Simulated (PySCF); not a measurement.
PySCF job for H₄P, SMILES [PH4+], charge +1, HF/def2-TZVPD. Coordinates come from a B3LYP-D3(BJ)/def2-TZVPD optimisation. The isomer is the one that the SMILES or the coordinates give; other isomers of the formula were not compared.

```python
import numpy as np
from pyscf import gto, scf, dft, lo
from pyscf.data import radii
from pyscf.prop.polarizability import rks as pol

mol = gto.M(
    atom='''
    P     0.00000000    0.00000000    0.00000000
    H     0.80713474   -0.80713474   -0.80713474
    H    -0.80713474   -0.80713474    0.80713474
    H    -0.80713474    0.80713474   -0.80713474
    H     0.80713474    0.80713474    0.80713474
    ''',
    basis='def2-TZVPD',
    charge=1,
    spin=0,
    symmetry=True,
    max_memory=1600,
    verbose=4,
)
mf = scf.RHF(mol).density_fit(auxbasis='def2-universal-jkfit')
mf.conv_tol = 1e-10
mf.max_cycle = 100
mf.kernel()
mf.analyze()

# [left out here: the lines that compute and print the populations, bond orders and multipoles]
```

Log of the run:

```
PySCF version 2.14.0

[INPUT] verbose = 4
[INPUT] num. atoms = 5
[INPUT] num. electrons = 18
[INPUT] charge = 1
[INPUT] spin (= nelec alpha-beta = 2S) = 0
[INPUT] symmetry True subgroup None
[INPUT] Mole.unit = angstrom
[INPUT] Symbol           X                Y                Z      unit          X                Y                Z       unit  Magmom
[INPUT]  1 P      0.000000000000   0.000000000000   0.000000000000 AA    0.000000000000   0.000000000000   0.000000000000 Bohr   0.0
[INPUT]  2 H      0.807134740000  -0.807134740000  -0.807134740000 AA    1.525263604222  -1.525263604222  -1.525263604222 Bohr   0.0
[INPUT]  3 H     -0.807134740000  -0.807134740000   0.807134740000 AA   -1.525263604222  -1.525263604222   1.525263604222 Bohr   0.0
[INPUT]  4 H     -0.807134740000   0.807134740000  -0.807134740000 AA   -1.525263604222   1.525263604222  -1.525263604222 Bohr   0.0
[INPUT]  5 H      0.807134740000   0.807134740000   0.807134740000 AA    1.525263604222   1.525263604222   1.525263604222 Bohr   0.0

nuclear repulsion = 24.1022839548368
point group symmetry = Td, use subgroup D2
symmetry origin: [0. 0. 0.]
symmetry axis x: [1.00000000e+00 9.61481343e-17 2.88444403e-16]
symmetry axis y: [-9.61481343e-17  1.00000000e+00 -9.61481343e-17]
symmetry axis z: [-2.88444403e-16  9.61481343e-17  1.00000000e+00]
num. orbitals of irrep A = 22
num. orbitals of irrep B1 = 19
num. orbitals of irrep B2 = 19
num. orbitals of irrep B3 = 19
number of shells = 35
number of NR pGTOs = 113
number of NR cGTOs = 79
basis = def2-TZVPD
ecp = {}


[settings echo left out]
init E= -342.854754632526
HOMO (B2) = -0.505795472321191  LUMO (A) = 0.0483059266606194  gap/eV = 15.07787
cycle= 1 E= -342.751245473006  delta_E= 0.104  |g|= 0.329  |ddm|= 1.35
HOMO (B2) = -0.881439075617471  LUMO (B1) = -0.135394100093953  gap/eV = 20.30092
cycle= 2 E= -342.799427930912  delta_E= -0.0482  |g|= 0.0965  |ddm|= 0.344
HOMO (B1) = -0.835851380254757  LUMO (A) = -0.116139708710628  gap/eV = 19.58435
cycle= 3 E= -342.802769159617  delta_E= -0.00334  |g|= 0.0306  |ddm|= 0.161
HOMO (B3) = -0.834569241893758  LUMO (A) = -0.114071623858045  gap/eV = 19.60574
cycle= 4 E= -342.803262530023  delta_E= -0.000493  |g|= 0.0068  |ddm|= 0.0275
HOMO (B3) = -0.836447905933976  LUMO (A) = -0.114404133387804  gap/eV = 19.64781
cycle= 5 E= -342.803294401781  delta_E= -3.19e-05  |g|= 0.00114  |ddm|= 0.0118
HOMO (B3) = -0.83660492206354  LUMO (A) = -0.114488854123501  gap/eV = 19.64978
cycle= 6 E= -342.803295370324  delta_E= -9.69e-07  |g|= 0.000117  |ddm|= 0.00436
HOMO (B2) = -0.836620745507348  LUMO (A) = -0.114497582680311  gap/eV = 19.64997
cycle= 7 E= -342.803295379242  delta_E= -8.92e-09  |g|= 8.56e-06  |ddm|= 0.000402
HOMO (B3) = -0.83662008514662  LUMO (A) = -0.114498508598238  gap/eV = 19.64993
cycle= 8 E= -342.803295379281  delta_E= -3.93e-11  |g|= 7.56e-07  |ddm|= 2.91e-05
HOMO (B3) = -0.836619925330002  LUMO (A) = -0.114498423330783  gap/eV = 19.64993
Extra cycle  E= -342.803295379285  delta_E= -3.64e-12  |g|= 1.8e-07  |ddm|= 1.24e-06
converged SCF energy = -342.803295379285
**** SCF Summaries ****
Total Energy =                        -342.803295379285089
Nuclear Repulsion Energy =              24.102283954836810
One-electron Energy =                 -516.021080776257008
Two-electron Energy =                  149.115501442135098
Two-electron Coulomb Energy =          172.944191056132553
DFT Exchange-Correlation Energy =      -23.828689613997454
HOMO-LUMO gap [eV] =                    19.649926944242939
Wave-function symmetry = A
occupancy for each irrep:      A   B1   B2   B3
                               3    2    2    2
**** MO energy ****
MO #1 (A #1), energy= -80.2695208707133 occ= 2
MO #2 (A #2), energy= -7.81394706679067 occ= 2
MO #3 (B1 #1), energy= -5.70929543752904 occ= 2
MO #4 (B2 #1), energy= -5.70929543752904 occ= 2
MO #5 (B3 #1), energy= -5.70929543752904 occ= 2
MO #6 (A #3), energy= -1.17382416183491 occ= 2
MO #7 (B1 #2), energy= -0.836619925330002 occ= 2
MO #8 (B2 #2), energy= -0.836619925330005 occ= 2
MO #9 (B3 #2), energy= -0.836619925330002 occ= 2
MO #10 (A #4), energy= -0.114498423330783 occ= 0
MO #11 (B1 #3), energy= -0.0945026659362966 occ= 0
MO #12 (B2 #3), energy= -0.0945026659362975 occ= 0
MO #13 (B3 #3), energy= -0.0945026659362957 occ= 0
MO #14 (A #5), energy= -0.0242296204839902 occ= 0
MO #15 (A #6), energy= -0.0242296204839565 occ= 0
MO #16 (B1 #4), energy= -0.00565465400817011 occ= 0
MO #17 (B2 #4), energy= -0.00565465400817011 occ= 0
MO #18 (B3 #4), energy= -0.00565465400815768 occ= 0
MO #19 (A #7), energy= 0.0541872050764329 occ= 0
MO #20 (B1 #5), energy= 0.0969722386297054 occ= 0
MO #21 (B2 #5), energy= 0.0969722386295526 occ= 0
MO #22 (B3 #5), energy= 0.0969722386295651 occ= 0
MO #23 (B1 #6), energy= 0.149544938628391 occ= 0
MO #24 (B2 #6), energy= 0.149544938628387 occ= 0
MO #25 (B3 #6), energy= 0.149544938628385 occ= 0
MO #26 (A #8), energy= 0.149582621021086 occ= 0
MO #27 (B1 #7), energy= 0.162204672009647 occ= 0
MO #28 (B2 #7), energy= 0.162204672009523 occ= 0
MO #29 (B3 #7), energy= 0.162204672009498 occ= 0
MO #30 (A #9), energy= 0.217360816369497 occ= 0
MO #31 (A #10), energy= 0.217360816369563 occ= 0
MO #32 (B1 #8), energy= 0.34662144276651 occ= 0
MO #33 (B2 #8), energy= 0.346621442766545 occ= 0
MO #34 (B3 #8), energy= 0.346621442766485 occ= 0
MO #35 (A #11), energy= 0.380231337422574 occ= 0
MO #36 (A #12), energy= 0.38023133742262 occ= 0
MO #37 (A #13), energy= 0.387549991283822 occ= 0
MO #38 (B1 #9), energy= 0.478086311496343 occ= 0
MO #39 (B2 #9), energy= 0.478086311495629 occ= 0
MO #40 (B3 #9), energy= 0.478086311495613 occ= 0
MO #41 (B1 #10), energy= 0.638686817184151 occ= 0
MO #42 (B2 #10), energy= 0.638686817184064 occ= 0
MO #43 (B3 #10), energy= 0.638686817184141 occ= 0
MO #44 (A #14), energy= 0.769469542640405 occ= 0
MO #45 (B1 #11), energy= 1.14552692875401 occ= 0
MO #46 (B2 #11), energy= 1.14552692875401 occ= 0
MO #47 (B3 #11), energy= 1.14552692875401 occ= 0
MO #48 (B1 #12), energy= 1.30727201730017 occ= 0
MO #49 (B2 #12), energy= 1.30727201730015 occ= 0
MO #50 (B3 #12), energy= 1.30727201730015 occ= 0
MO #51 (A #15), energy= 1.34956155759061 occ= 0
MO #52 (A #16), energy= 1.34956155759062 occ= 0
MO #53 (B1 #13), energy= 1.3792213141702 occ= 0
MO #54 (B2 #13), energy= 1.37922131417012 occ= 0
MO #55 (B3 #13), energy= 1.37922131417008 occ= 0
MO #56 (A #17), energy= 1.55299698752749 occ= 0
MO #57 (B1 #14), energy= 1.76371107990043 occ= 0
MO #58 (B2 #14), energy= 1.76371107990008 occ= 0
MO #59 (B3 #14), energy= 1.76371107990016 occ= 0
MO #60 (A #18), energy= 1.96932229303799 occ= 0
MO #61 (A #19), energy= 1.96932229303802 occ= 0
MO #62 (B1 #15), energy= 1.99284845493704 occ= 0
MO #63 (B2 #15), energy= 1.99284845493705 occ= 0
MO #64 (B3 #15), energy= 1.99284845493704 occ= 0
MO #65 (B1 #16), energy= 2.15974437203832 occ= 0
MO #66 (B2 #16), energy= 2.15974437203832 occ= 0
MO #67 (B3 #16), energy= 2.15974437203832 occ= 0
MO #68 (A #20), energy= 2.6340522570679 occ= 0
MO #69 (B1 #17), energy= 2.7779534759565 occ= 0
MO #70 (B2 #17), energy= 2.77795347595642 occ= 0
MO #71 (B3 #17), energy= 2.77795347595641 occ= 0
MO #72 (A #21), energy= 2.86541884007347 occ= 0
MO #73 (B1 #18), energy= 2.96865976877097 occ= 0
MO #74 (B2 #18), energy= 2.96865976877092 occ= 0
MO #75 (B3 #18), energy= 2.968659768771 occ= 0
MO #76 (B1 #19), energy= 7.76364916970062 occ= 0
MO #77 (B2 #19), energy= 7.76364916970056 occ= 0
MO #78 (B3 #19), energy= 7.76364916970057 occ= 0
MO #79 (A #22), energy= 15.1729102397101 occ= 0
 ** Mulliken pop on meta-lowdin orthogonal AOs  **
 ** Mulliken pop  **
pop of  0 P 1s            1.99995
pop of  0 P 2s            1.99483
pop of  0 P 3s            1.27389
pop of  0 P 4s            0.00695
pop of  0 P 5s            0.00079
pop of  0 P 6s            0.00005
pop of  0 P 2px           1.99998
pop of  0 P 2py           1.99998
pop of  0 P 2pz           1.99998
pop of  0 P 3px           0.95717
pop of  0 P 3py           0.95717
pop of  0 P 3pz           0.95717
pop of  0 P 4px           0.01621
pop of  0 P 4py           0.01621
pop of  0 P 4pz           0.01621
pop of  0 P 5px           0.00053
pop of  0 P 5py           0.00053
pop of  0 P 5pz           0.00053
pop of  0 P 6px           0.00069
pop of  0 P 6py           0.00069
pop of  0 P 6pz           0.00069
pop of  0 P 3dxy          0.01776
pop of  0 P 3dyz          0.01776
pop of  0 P 3dz^2         0.00000
pop of  0 P 3dxz          0.01776
pop of  0 P 3dx2-y2      -0.00000
pop of  0 P 4dxy          0.00357
pop of  0 P 4dyz          0.00357
pop of  0 P 4dz^2        -0.00000
pop of  0 P 4dxz          0.00357
pop of  0 P 4dx2-y2       0.00000
pop of  0 P 5dxy          0.00002
pop of  0 P 5dyz          0.00002
pop of  0 P 5dz^2         0.00000
pop of  0 P 5dxz          0.00002
pop of  0 P 5dx2-y2      -0.00000
pop of  0 P 4f-3          0.00003
pop of  0 P 4f-2          0.00438
pop of  0 P 4f-1          0.00002
pop of  0 P 4f+0          0.00004
pop of  0 P 4f+1          0.00002
pop of  0 P 4f+2          0.00000
pop of  0 P 4f+3          0.00003
pop of  1 H 1s            0.90441
pop of  1 H 2s            0.01217
pop of  1 H 3s            0.00081
pop of  1 H 2px           0.00368
pop of  1 H 2py           0.00368
pop of  1 H 2pz           0.00368
pop of  1 H 3px           0.00146
pop of  1 H 3py           0.00146
pop of  1 H 3pz           0.00146
pop of  2 H 1s            0.90441
pop of  2 H 2s            0.01217
pop of  2 H 3s            0.00081
pop of  2 H 2px           0.00368
pop of  2 H 2py           0.00368
pop of  2 H 2pz           0.00368
pop of  2 H 3px           0.00146
pop of  2 H 3py           0.00146
pop of  2 H 3pz           0.00146
pop of  3 H 1s            0.90441
pop of  3 H 2s            0.01217
pop of  3 H 3s            0.00081
pop of  3 H 2px           0.00368
pop of  3 H 2py           0.00368
pop of  3 H 2pz           0.00368
pop of  3 H 3px           0.00146
pop of  3 H 3py           0.00146
pop of  3 H 3pz           0.00146
pop of  4 H 1s            0.90441
pop of  4 H 2s            0.01217
pop of  4 H 3s            0.00081
pop of  4 H 2px           0.00368
pop of  4 H 2py           0.00368
pop of  4 H 2pz           0.00368
pop of  4 H 3px           0.00146
pop of  4 H 3py           0.00146
pop of  4 H 3pz           0.00146
 [note: PySCF takes these on meta-Lowdin orbitals]
 ** Mulliken atomic charges  **
charge of    0P =      0.73121
charge of    1H =      0.06720
charge of    2H =      0.06720
charge of    3H =      0.06720
charge of    4H =      0.06720

WARN: System has nonzero charge 1; the dipole moment is origin-dependent.
Location of origin: [0. 0. 0.]

Dipole moment(X, Y, Z, Debye): -0.00000, -0.00000,  0.00000
Mulliken charges [-0.1324  0.2831  0.2831  0.2831  0.2831] spin [0. 0. 0. 0. 0.]
lowdin charges [ 1.0837 -0.0209 -0.0209 -0.0209 -0.0209] spin [0. 0. 0. 0. 0.]
meta_lowdin charges [0.7312 0.0672 0.0672 0.0672 0.0672] spin [0. 0. 0. 0. 0.]
IAO charges [0.8267 0.0433 0.0433 0.0433 0.0433] spin [0. 0. 0. 0. 0.]
bond order P1-H2: Mayer 0.863, Wiberg (Lowdin) 1.002
bond order P1-H3: Mayer 0.863, Wiberg (Lowdin) 1.002
bond order H2-H3: Mayer -0.006, Wiberg (Lowdin) 0.106
bond order P1-H4: Mayer 0.863, Wiberg (Lowdin) 1.002
bond order H2-H4: Mayer -0.006, Wiberg (Lowdin) 0.106
bond order H3-H4: Mayer -0.006, Wiberg (Lowdin) 0.106
bond order P1-H5: Mayer 0.863, Wiberg (Lowdin) 1.002
bond order H2-H5: Mayer -0.006, Wiberg (Lowdin) 0.106
bond order H3-H5: Mayer -0.006, Wiberg (Lowdin) 0.106
bond order H4-H5: Mayer -0.006, Wiberg (Lowdin) 0.106
dipole / D [ 0. -0.  0.] traceless quadrupole (Buckingham) / D A [[-0.  0.  0.]
 [ 0.  0.  0.]
 [ 0.  0. -0.]]
ESP charges [0.2555 0.1861 0.1861 0.1861 0.1861]
Isotropic polarizability 20.0525646681
Polarizability anisotropy 9.23705556488e-14
```

The calculation finished and met its thresholds.
